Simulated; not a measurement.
`O[SiH](Cl)C1=CC1` + `C[SiH2]O` → `C[Si@@H](O)[Si@H](O)Cl` + `C1=CC1`  (formal exchange of groups at the Si–C bond)

Calculated with an electronic-structure code (gas phase, PBE0-D4/def2-TZVP geometries, no zero-point term in ΔE). CBS: MP2 limit from def2 TZ/QZ plus the TZ coupled-cluster correction, frozen cores. This one scheme is used for every species. Functionals use def2-TZVPP. B3LYP here is the variant with VWN-RPA as its local correlation; programs differ in this. One conformer a species, not always the lowest.

`O[SiH](Cl)C1=CC1`:

Cartesian coordinates in Å:
```
O -2.447 -0.309 0.639
Si -1.096 0.600 0.740
Cl -1.350 2.401 -0.222
C 0.350 -0.190 -0.039
C 0.915 -1.177 -0.664
C 1.815 -0.030 -0.421
H -2.768 -0.550 -0.232
H -0.880 0.867 2.172
H 0.816 -2.160 -1.093
H 2.571 -0.092 0.360
H 2.074 0.639 -1.241
```

`C[SiH2]O`:

Z-matrix (Å, degrees):
```
C
Si 1 1.863
H 1 1.093 2 111.0
H 1 1.094 2 110.2 3 119.8
H 1 1.093 2 111.5 3 -120.7
O 2 1.652 1 112.6 3 57.7
H 2 1.492 1 108.9 3 -179.5
H 2 1.483 1 110.6 3 -59.4
H 6 0.957 2 117.7 1 68.6
```

`C[Si@@H](O)[Si@H](O)Cl`:

Z-matrix (Å, degrees):
```
C
Si 1 1.866
H 1 1.093 2 109.9
H 1 1.093 2 111.1 3 -119.5
H 1 1.092 2 111.2 3 119.9
O 2 1.655 1 112.8 3 -177.6
Si 2 2.345 1 111.2 3 -58.4
H 2 1.497 1 108.5 3 59.9
H 6 0.958 2 118.2 1 -64.7
O 7 1.640 2 114.6 1 174.1
Cl 7 2.077 2 103.7 1 53.6
H 7 1.480 2 116.2 1 -63.1
H 10 0.959 7 117.9 2 -46.4
```

`C1=CC1`:

Cartesian coordinates in Å:
```
C -0.062 -0.868 0.112
C 0.761 -0.042 -0.434
C -0.444 0.578 0.205
H -0.340 -1.878 0.360
H 1.673 0.141 -0.976
H -1.248 0.965 -0.422
H -0.340 1.103 1.155
```

```
                 species  B3LYP energy (Eh)
      `O[SiH](Cl)C1=CC1`         -942.40491
              `C[SiH2]O`         -406.57411
`C[Si@@H](O)[Si@H](O)Cl`        -1232.29277
                `C1=CC1`         -116.66880
```

Problem. Work out ΔE.

Solution. ΔE = (-1232.29277) + (-116.66880) − (-942.40491) − (-406.57411) = 0.01745 Eh = +45.8 kJ/mol. CCSD(T)/CBS gives +46.8 kJ/mol.

Largest T1 diagnostic among the species: 0.011.

From PBE to PBE0 (25 % exact exchange), in def2-TZVPP and without D4, ΔE moves by +4.5 kJ/mol.

Wall times of runs on species here (7 to 13 atoms): PBE0-D4/def2-TZVPP single point (4 runs), 0.3 to 4.9 s each on 2 to 4 threads, plus one NVIDIA H100 GPU for one of the runs; CCSD(T)/def2-TZVPP single point (4 runs), 1.8 s to 5.7 min each on 2 to 4 threads, plus one NVIDIA H100 GPU for one of the runs; PBE0-D4/def2-TZVP relaxation (4 runs), 1.4 to 96 s each on 2 to 4 threads, plus one NVIDIA H100 GPU for one of the runs; PBE0-D4/def2-TZVP vibrational analysis (3 runs), 9.5 s to 4.4 min each on 2 to 4 threads. They ran on various AMD EPYC and Arm Neoverse processors (where recorded). Some hosts and some GPUs were shared, and the program was a development build.
